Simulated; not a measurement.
A geometry optimisation was started from the structure below. WH3F3, start shape: pentagonal pyramidal, H at the apex.

```xyz
7

W      0.0486     0.0353    -0.0690
H      0.0486     0.0353     1.8803
H      1.9790     0.0353    -0.3403
H      0.6451     1.8712    -0.3403
F     -1.7234     1.3228    -0.3769
F     -1.7234    -1.2522    -0.3769
F      0.7255    -2.0479    -0.3769
```
Charge 0, spin multiplicity 1.

Does this structure survive relaxation with PBE0/def2-TZVP with def2 ECPs, restricted, and what comes out?

After 12 energy evaluations the energy has fallen by 137.3 kcal/mol and the intended bonds are there, in a shape that is six-coordinate with largest angles of 148° and 134°. The end point (Cs): first-order saddle, 251i cm⁻¹. The lowest imaginary mode moves mainly H3, H4. The symmetry of the start probably held the run here.
Pushed off the saddle, the structure relaxes by a further 19.5 kcal/mol and now the bonds are those of the previous point, in a shape that is six-coordinate with largest angles of 165° and 162°, trans F/F, F/H (now against before: F–W 1.82/1.91 against 1.81/1.90 Å; sorted bond angles differing by up to 50°). The end point (Cs): minimum.

Final distances W1–H2 1.697 Å, W1–H3 1.666 Å, W1–H4 1.722 Å, W1–F5 1.820 Å, W1–F6 1.910 Å, W1–F7 1.820 Å; angles at W1 48, 64, 84, 84, 91, 91, 91, 91, 99, 99, 101, 113, 147, 162, 165°.

Spin–orbit coupling is left out, which matters for heavy atoms. Bonds are judged by distance (1.2 times the sum of covalent radii, 1.32 for bridging hydrogen, 1.5 where pieces are held stiffly; atoms across a flat four-ring of two O, N, S or halogen bridges, and doubly bridged s-block atoms, are not joined).
